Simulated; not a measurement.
Values are calculated unless marked as measured or tabulated.
All-electron atom: Os+ in [Xe] 4f14 5d6 6s1.

Code: a radial shooting solver on a logarithmic mesh with Libxc functionals. Model: scalar-relativistic Kohn-Sham, MS2 meta-GGA, spin-polarised, spherical densities, finite nucleus; open shells are filled with parallel spins first; meta-GGA in the generalised Kohn-Sham scheme; Fermi nuclear charge, rms radius 5.4126 fm.

Energy parts (eV):
| part | energy |
|---|---|
| total | -469396.26 |
| kinetic | 520093.01 |
| electron-nucleus | -1162632.75 |
| Hartree | 182312.37 |
| exchange-correlation | -9168.90 |

Orbitals (lengths in bohr, moments of r in powers of bohr; r(max) is where P^2 peaks):
| orbital | occ. | eigenvalue (eV) | <1/r> | r(max) |
|---|---|---|---|---|
| 1s up | 1 | -73906.90 | 90.45 | 0.01102 |
| 1s down | 1 | -73906.88 | 90.45 | 0.01102 |
| 2s up | 1 | -12887.85 | 21.19 | 0.06335 |
| 2s down | 1 | -12887.68 | 21.19 | 0.06335 |
| 2p up | 3 | -11218.60 | 19.05 | 0.05221 |
| 2p down | 3 | -11218.45 | 19.05 | 0.05220 |
| 3s up | 1 | -3010.514 | 7.854 | 0.1785 |
| 3s down | 1 | -3010.513 | 7.854 | 0.1785 |
| 3p up | 3 | -2518.727 | 7.213 | 0.1772 |
| 3p down | 3 | -2518.687 | 7.213 | 0.1773 |
| 3d up | 5 | -1970.140 | 6.801 | 0.1446 |
| 3d down | 5 | -1969.989 | 6.801 | 0.1446 |
| 4s up | 1 | -644.4423 | 3.342 | 0.4049 |
| 4s down | 1 | -644.1628 | 3.341 | 0.4049 |
| 4p up | 3 | -482.8259 | 3.032 | 0.4250 |
| 4p down | 3 | -482.5771 | 3.031 | 0.4251 |
| 4d up | 5 | -282.0700 | 2.706 | 0.4346 |
| 4d down | 5 | -281.7869 | 2.706 | 0.4347 |
| 5s up | 1 | -100.3973 | 1.323 | 0.9155 |
| 5s down | 1 | -98.4215 | 1.333 | 0.9120 |
| 5p up | 3 | -59.9946 | 1.118 | 1.034 |
| 4f up | 7 | -59.9418 | 2.236 | 0.4060 |
| 4f down | 7 | -59.4877 | 2.243 | 0.4059 |
| 5p down | 3 | -57.4818 | 1.130 | 1.028 |
| 5d up | 5 | -15.2589 | 0.7478 | 1.356 |
| 6s up | 1 | -13.9491 | 0.4626 | 2.382 |
| 5d down | 1 | -12.1346 | 0.7480 | 1.340 |
| 6s down | 0 | -11.2925 | 0.4424 | 2.434 |

The highest occupied level is 5d down at -12.135 eV. The density falls to 0.001 e/bohr^3 at r = 4.12 bohr. The spin density at the nucleus is 103.3 e/bohr^3 (1s 0.2, 2s -2.4, 3s 0.1, 4s 3.7, 5s -20.2, 6s 121.8). Spin moment in Bohr magnetons: 5.

Timing: the run behind this took 0.8 s (wall time) on one thread (processor not recorded).
